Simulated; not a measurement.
The numbers below are computed, except where a source is named.
All-electron atom: Es75+ in [Ar] 3d6.

Code: a radial shooting solver on a logarithmic mesh with Libxc functionals. Model: Dirac Kohn-Sham, PBE, spin-unpolarised, spherical densities, finite nucleus; open shells fill j = l - 1/2 first; Fermi nuclear charge, rms radius 5.85 fm (estimated from 0.836 A^(1/3) + 0.57 fm).

Energy parts (eV):
| part | energy |
|---|---|
| total | -755891.66 |
| kinetic | 1003985.68 |
| electron-nucleus | -1839981.92 |
| Hartree | 88910.20 |
| exchange-correlation | -8805.62 |

Orbitals (lengths in bohr, moments of r in powers of bohr; <r^-3> diverges for s and p1/2; r(90%) holds 90 % of the orbital's charge):
| orbital | occ. | eigenvalue (eV) | r(90%) | <1/r> | <r^-3> | <r^2> |
|---|---|---|---|---|---|---|
| 1s1/2 | 2 | -144515.1 | 0.0228 | 140.6 | - | 0.0002115 |
| 2s1/2 | 2 | -32411.37 | 0.0798 | 36.35 | - | 0.003048 |
| 2p1/2 | 2 | -31608.85 | 0.0685 | 36.37 | - | 0.002057 |
| 2p3/2 | 4 | -26009.00 | 0.0831 | 24.95 | 46820 | 0.003188 |
| 3s1/2 | 2 | -12167.74 | 0.188 | 13.61 | - | 0.01865 |
| 3p1/2 | 2 | -11827.78 | 0.179 | 13.53 | - | 0.01646 |
| 3p3/2 | 4 | -10400.17 | 0.203 | 10.46 | 13200 | 0.02153 |
| 3d3/2 | 4 | -9914.999 | 0.179 | 10.32 | 2393 | 0.01568 |
| 3d5/2 | 2 | -9627.296 | 0.185 | 9.750 | 1763 | 0.01698 |
| 4s1/2 | 0 | -6228.309 | 0.350 | 6.754 | - | 0.06871 |
| 4p1/2 | 0 | -6078.773 | 0.344 | 6.696 | - | 0.06559 |
| 4p3/2 | 0 | -5544.801 | 0.377 | 5.560 | 5177 | 0.07927 |
| 4d3/2 | 0 | -5338.704 | 0.361 | 5.460 | 966.6 | 0.07044 |
| 4d5/2 | 0 | -5227.354 | 0.369 | 5.242 | 696.4 | 0.07396 |

The highest occupied level is 3d5/2 at -9627.3 eV. The density falls to 0.001 e/bohr^3 at r = 0.45 bohr. For comparison, the ionisation energy in NIST's Atomic Spectra Database is 9720 eV (theoretical). In exact Kohn-Sham theory the highest level is minus the ionisation energy, but local and semilocal functionals leave it too shallow, through self-interaction and a potential that decays too fast; potentials with the right tail come closer. The electron density at the nucleus is 1.109e+07 e/bohr^3.

Beside tabulated values, note that spin-unpolarised runs miss the spin-polarisation part of the exchange energy of open shells.

Cost: the run behind this took 0.09 s on one thread (processor not recorded).
